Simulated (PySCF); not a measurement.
Telling isomers of C7H5Cl apart by NMR

Theory: GFN2-xTB geometry, shielding tensors at PBE0/pcSseg-1 (GIAO), in PySCF 2.14 (fast rotation and ring inversion assumed for equivalent nuclei, one computed conformer, no relativistic terms, no solvent).

References, each an isolated molecule treated in the same way: 1H (31.72 ppm) and 13C (186.93 ppm) against TMS. Where no couplings were computed, multiplicities follow the n + 1 count of equivalent neighbours, and m marks all less simple cases (inequivalent or close neighbours, rings, F or P nearby). Shifts are as computed. Against solution values, carbons near 30 ppm lie about +3 ppm off and those near 130 ppm about +5 ppm; carbons on Cl a further +6 ppm. Of 1211 compounds with measured shifts, 218 miss one by over three times the rms of a fit or turn the order of signals round; such compounds aren't used in these exercises. Carbons bonded to Cl come out too deshielded.

(1) Tabulate the signals of `C#CC1=C(Cl)C=CC1`, `C#CC1=C[C@@H](Cl)C=C1`, `C=CC#CC#CCCl`, `Clc1ccc2c(c1)C2` and their relative energies.

(2) What is the quickest way to tell C#CC1=C[C@@H](Cl)C=C1 from Clc1ccc2c(c1)C2?

(3) What is the quickest way to tell C#CC1=C(Cl)C=CC1 from C#CC1=C[C@@H](Cl)C=C1?

(4) What is the quickest way to tell C#CC1=C(Cl)C=CC1 from Clc1ccc2c(c1)C2?

Answers

(1) 
```json
{"SMILES": "C#CC1=C(Cl)C=CC1", "carbon types": "3×C 3×CH 1×CH2", "δC": "155.1, 143.0, 142.5, 128.4, 98.0, 82.3, 49.7", "δH": "6.65 (m, 1H), 6.62 (m, 1H), 3.36 (s, 1H), 3.28 (m, 2H)", "E rel. (kcal/mol)": "3.9"}
{"SMILES": "C#CC1=C[C@@H](Cl)C=C1", "carbon types": "2×C 5×CH", "δC": "153.4, 147.2, 142.5, 133.8, 93.7, 83.4, 66.3", "δH": "6.77 (d, 1H), 6.55 (m, 1H), 6.53 (m, 1H), 5.05 (m, 1H), 3.01 (s, 1H)", "E rel. (kcal/mol)": "10.1"}
{"SMILES": "C=CC#CC#CCCl", "carbon types": "4×C 1×CH 2×CH2", "δC": "140.5, 123.5, 85.9, 85.8, 85.5, 81.8, 39.2", "δH": "6.25 (m, 1H), 6.17 (m, 1H), 6.07 (m, 1H), 4.46 (s, 2H)", "E rel. (kcal/mol)": "36.7"}
{"SMILES": "Clc1ccc2c(c1)C2", "carbon types": "3×C 3×CH 1×CH2", "δC": "145.1, 136.2, 134.7, 131.5, 120.7, 120.6, 24.9", "δH": "7.46 (m, 1H), 7.42 (s, 1H), 7.36 (m, 1H), 3.57 (s, 2H)", "E rel. (kcal/mol)": "0.0"}
```

Energies are electronic energies at PBE0/pcSseg-1 on these geometries, without zero-point or thermal terms, each for the one conformer computed, which needn't be the lowest.

(2) Both give the same number of carbon signals, but DEPT or the intensities differ. The first has an allylic sp3 CH bonded to Cl at 66.3 ppm, the second a three-membered-ring carbon (CH2) at 24.9 ppm. Their most deshielded carbons lie at 153.4 and 145.1 ppm. In the proton spectra the most deshielded non-exchanging signals are 6.77 (d, 1H) and 7.46 (m, 1H).

(3) Both give the same number of carbon signals, but DEPT or the intensities differ. The first has an allylic sp3 CH2 at 49.7 ppm, the second an allylic sp3 CH bonded to Cl at 66.3 ppm. Their most deshielded carbons lie at 155.1 and 153.4 ppm.

(4) Both give the same number of carbon signals, with the same numbers of each carbon type, so the positions decide. The first has an alkyne carbon (C) at 82.3 ppm, the second a three-membered-ring carbon (CH2) at 24.9 ppm. Their most deshielded carbons lie at 155.1 and 145.1 ppm. In the proton spectra the most deshielded non-exchanging signals are 6.65 (m, 1H) and 7.46 (m, 1H).

Time and hardware: 4 timed runs behind this (PBE0/pcSseg-1 NMR shielding; inputs of 13 atoms) needed 24 to 36 s of wall time each, on one thread of various Arm Neoverse processors (where recorded). Some hosts were shared with other jobs.
